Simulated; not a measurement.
Reactions of `CO[SiH](O)[SiH3]`.

Gas-phase electronic energies from the program, PBE0-D4/def2-TZVP geometries. CCSD(T)/CBS is the MP2 limit (def2-TZVPP, def2-QZVPP) plus CCSD(T) − MP2 in def2-TZVPP, frozen cores. This one scheme is used for every species, atoms too. DFT in def2-TZVPP. Open shells (•) are unrestricted, without spin–orbit coupling. Spin–orbit coupling would lower the free atoms: a little for C, Cl, O, Si. One conformer a species, not always the lowest.

```
                                                                reaction  MP2/CBS(def2) (kJ/mol)  CCSD/CBS(def2) (kJ/mol)  PBE-D4 (kJ/mol)
                     `CO[SiH](O)[SiH3]` + CH₄ → `CO[SiH](C)[SiH3]` + H₂O                     108                      109              103
                        `CO[SiH](O)[SiH3]` + H₂ → `CO[SiH2][SiH3]` + H₂O                      92                       83               84
                           `CO[SiH](O)[SiH3]` → C• + 8 H• + 2 O• + 2 Si•                    4647                     4547             4606
                                `CO[SiH](O)[SiH3]` → silanol + `CO[SiH]`                     206                      195              204
                                  `CO[SiH](O)[SiH3]` → `OC[SiH2][SiH2]O`                     135                      134              122
                   `CO[SiH](O)[SiH3]` + HCl → `O[SiH]([SiH3])Cl` + CH₃OH                      -3                        0               -6
`CO[SiH](O)[SiH3]` + `CO[SiH](C)Cl` → `CO[Si@H](O)C[Si@@H](Cl)OC` + SiH₄                     -36                      -30              -16
                     `CO[SiH](O)[SiH3]` + Cl• → `CO[Si](O)[SiH3]`• + HCl                     -56                      -39              -74
                     `CO[SiH](O)[SiH3]` + NH₃ → `CO[SiH](N)[SiH3]` + H₂O                      41                       44               41
              `CO[SiH](O)[SiH3]` + `[SiH3]`• → `CO[Si](O)[SiH3]`• + SiH₄                       0                       -1              -11
```

Give the CCSD(T)/CBS values in the same order. (Estimate.)

The calculation gave: 108, 86, 4602, 197, 133, 0, -30, -46, 42, -2 kJ/mol.

Largest T1 diagnostic: 0.015, for `CO[SiH]`.

Wall times of runs on species here (2 to 20 atoms): PBE0-D4/def2-TZVPP single point (19 runs), 0.05 to 6.5 s each on 2 to 4 threads, plus one NVIDIA H100 GPU for 4 of the runs; CCSD(T)/def2-TZVPP single point (19 runs), 0.1 s to 5.9 min each on 2 to 4 threads, plus one NVIDIA H100 GPU for 4 of the runs; PBE0-D4/def2-TZVP relaxation (19 runs), 0.15 to 70 s each on 2 to 4 threads, plus one NVIDIA H100 GPU for 4 of the runs; PBE0-D4/def2-TZVP vibrational analysis (15 runs), 0.15 s to 4.1 min each on 2 to 4 threads. They ran on AMD EPYC 7R13 or Arm Neoverse V2 (where recorded). Some hosts and some GPUs were shared, so the times are rough. The program was a development build.
